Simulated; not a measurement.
Rn3+, 83 electrons, occupied as [Xe] 4f14 5d9 6s2 6p3 6d1 (not the ground configuration).

Calculated with a radial shooting solver on a logarithmic mesh with Libxc functionals: scalar-relativistic Kohn-Sham, OLYP, spin-polarised, spherical densities, finite nucleus; open shells are filled with parallel spins first (spin-orbit coupling, left out, can overturn this in heavy ions); Fermi nuclear charge, rms radius 5.6915 fm.

Energy parts (hartree):
| part | energy |
|---|---|
| total | -23550.9004 |
| kinetic | 26985.2428 |
| electron-nucleus | -58943.9914 |
| Hartree | 8834.0453 |
| exchange-correlation | -426.1971 |

Orbitals (lengths in bohr, moments of r in powers of bohr; r(max) is where P^2 peaks):
orbital  occ.  eigenvalue (hartree)    r(max)       <r^4>
1s up       1             -3622.925  0.009129   2.786e-07
1s down     1             -3622.921  0.009129   2.786e-07
2s up       1             -661.3996   0.05343  0.00003935
2s down     1             -661.3913   0.05343  0.00003935
2p up       3             -561.4111   0.04490  0.00003374
2p down     3             -561.4026   0.04490  0.00003374
3s up       1             -163.4469    0.1508    0.001399
3s down     1             -163.4414    0.1508    0.001399
3p up       3             -135.1557    0.1519    0.001597
3p down     3             -135.1496    0.1519    0.001597
3d up       5             -108.0093    0.1238    0.001226
3d down     5             -108.0016    0.1238    0.001226
4s up       1             -40.14942    0.3374     0.02952
4s down     1             -40.13992    0.3374     0.02951
4p up       3             -30.87685    0.3576     0.04003
4p down     3             -30.86731    0.3576     0.04000
4d up       5             -20.67963    0.3619     0.05204
4d down     5             -20.66845    0.3620     0.05196
4f up       7              -9.55468    0.3201     0.07100
4f down     7              -9.54173    0.3201     0.07070
5s up       1              -8.93762    0.7186      0.6085
5s down     1              -8.89688    0.7183      0.6071
5p up       3              -6.20877    0.7981       1.018
5p down     3              -6.16612    0.7981       1.010
5d up       5              -3.16615    0.9260       2.465
5d down     4              -3.11462    0.9255       2.367
6s up       1              -2.08055     1.592       15.66
6s down     1              -1.95864     1.568       15.79
6p up       3              -1.44105     1.888       32.24
6p down     0              -1.31282     1.877       37.39
6d up       1              -0.77157     2.521       124.0
6d down     0              -0.70673     2.771       160.8

The highest occupied level is 6d up at -20.995 eV. The configuration is held as typed, so some empty levels lie below it. The electron density at the nucleus is 4.096e+06 e/bohr^3 (large components only). The spin density at the nucleus is -38.80 e/bohr^3 (1s -3.45, 2s -1.67, 3s 0.64, 4s 2.58, 5s -4.99, 6s -31.90). Spin moment in Bohr magnetons: 5.

Run on one thread of a shared host, so times are rough (AMD EPYC 7R43 64-Core Processor): 0.3 s of CPU time, 0.3 s wall, 15 iterations on 2259 mesh points.
